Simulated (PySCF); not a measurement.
Match the calculated data to a structure.

All candidates are C6H11P.

- NMR, other nuclei: isotropic shieldings of nuclei other than C and H, by class: 515 (1 P) ppm [GIAO PBE0/pcSseg-1]
- Dipole: 1.83 D [CAM-B3LYP/def2-SVPD]
- 13C NMR: chemical shifts (computed TMS as zero) by class: 149.2 (1 C), 116.8 (1 C), 27.9 (1 C), 27.5 (1 C), 14.9 (1 C), 9.1 (1 C) ppm [GIAO PBE0/pcSseg-1]
- UV, strongest line: among the 8 lowest singlet transitions: S7 at 7.05 eV (176 nm, f = 0.168) [TDDFT CAM-B3LYP/def2-SVPD]
- Rotational structure: rotational constants A, B, C: 4.267, 1.140, 1.079 GHz [GFN2-xTB]
- UV, first state: lowest singlet excitation: 5.20 eV (238 nm, f = 0.000) [TDDFT CAM-B3LYP/def2-SVPD]
- Triplet: lowest triplet excitation (Tamm–Dancoff): 4.16 eV [TDA CAM-B3LYP/def2-SVPD]

Gas-phase values; electronic properties from PySCF, density fitting. Levels stand in brackets. Isolated species at its GFN2-xTB geometry (one conformer only). Each NMR value is the plain mean over a class of atoms that symmetry, rotation or inversion makes alike.

Problem. Which candidate is it?
A. `C#CP(C)CCC`
B. `C=CCP(C)C=C`
C. `CCC1=CCCP1`
D. `CC(C)(C)P1C=C1`
E. `CCC1=CP1CC`

Solution. E. It is `CCC1=CP1CC`. Numbering: `[CH3:1][CH2:2][C:3]1=[CH:4][P:5]1[CH2:6][CH3:7]`. 6 carbons fall into 6 classes; from least to most shielded: fully substituted alkene carbon [C3] (149.2 ppm), alkene CH carbon [C4] (116.8 ppm), chain sp3 carbon bound to phosphorus [C6] (27.9 ppm), allylic carbon [C2] (27.5 ppm), methyl carbon [C1] (14.9 ppm), methyl carbon [C7] (9.1 ppm). The other shieldings belong to: 515 ppm, phosphine phosphorus [P5]. The optimised geometry has point group C1 and is an asymmetric top.

The others, at the same levels:
- `CC(C)(C)P1C=C1` fails: it has 3 carbon classes against 6; its computed 13C shifts are 131.3 (2 C), 31.2 (1 C), 27.1 (3 C) ppm, lowest singlet excitation is 5.00 eV (248 nm, f = 0.000) (against 5.20 eV) and strongest line among the 8 lowest singlet transitions is S8 at 7.42 eV (167 nm, f = 0.326) (against S7 at 7.05 eV).
- `CCC1=CCCP1` fails: its computed 13C shifts are 152.9 (1 C), 142.4 (1 C), 41.0 (1 C), 32.4 (1 C), 24.8 (1 C), 17.0 (1 C) ppm, rotational constant A is 3.909 GHz (against 4.267 GHz) and smallest rotational constant is 1.261 GHz (against 1.079 GHz).
- `C=CCP(C)C=C` fails: its computed 13C shifts are 153.2 (1 C), 143.4 (1 C), 125.8 (1 C), 123.3 (1 C), 44.5 (1 C), 15.3 (1 C) ppm, rotational constant A is 3.126 GHz (against 4.267 GHz) and smallest rotational constant is 1.138 GHz (against 1.079 GHz).
- `C#CP(C)CCC` fails: its computed 13C shifts are 99.4 (1 C), 93.3 (1 C), 41.0 (1 C), 24.5 (1 C), 18.9 (1 C), 18.0 (1 C) ppm, rotational constant A is 2.972 GHz (against 4.267 GHz) and smallest rotational constant is 1.033 GHz (against 1.079 GHz).

Each candidate is one conformer, not necessarily the lowest. The conformers computed, where there is a choice (atom-mapped SMILES and torsion angles):
- `[CH3:1][CH2:2][C:3]1=[CH:4][P:5]1[CH2:6][CH3:7]`: C1–C2–C3–C4 0°, C4–P5–C6–C7 -55°
- `[CH3:1][C:2]([CH3:3])([CH3:4])[P:5]1[CH:6]=[CH:7]1`: C1–C2–P5–C6 -159°
- `[CH2:1]=[CH:2][CH2:3][P:4]([CH3:5])[CH:6]=[CH2:7]`: C1–C2–C3–P4 113°, C2–C3–P4–C5 -173°, C3–P4–C6–C7 -133°
- `[CH:1]#[C:2][P:3]([CH3:4])[CH2:5][CH2:6][CH3:7]`: C2–P3–C5–C6 74°, P3–C5–C6–C7 180°

The conformers of `CCC1=CCCP1` aren't listed.

Run times: 10 timed runs behind this (inputs of 18 atoms) needed 23 s to 2.4 min of wall time each (median 90 s), on one thread of Arm Neoverse V2 (where recorded). Among them: PBE0/pcSseg-1 NMR shielding (5 runs), 23 to 95 s each; TDDFT PBE0/def2-SVPD (2 runs), 51 s to 2.4 min each; TDDFT CAM-B3LYP/def2-SVPD (2 runs), 2 to 2.4 min each. Each time covers all that its run computed. Some hosts were shared, so the times are rough.
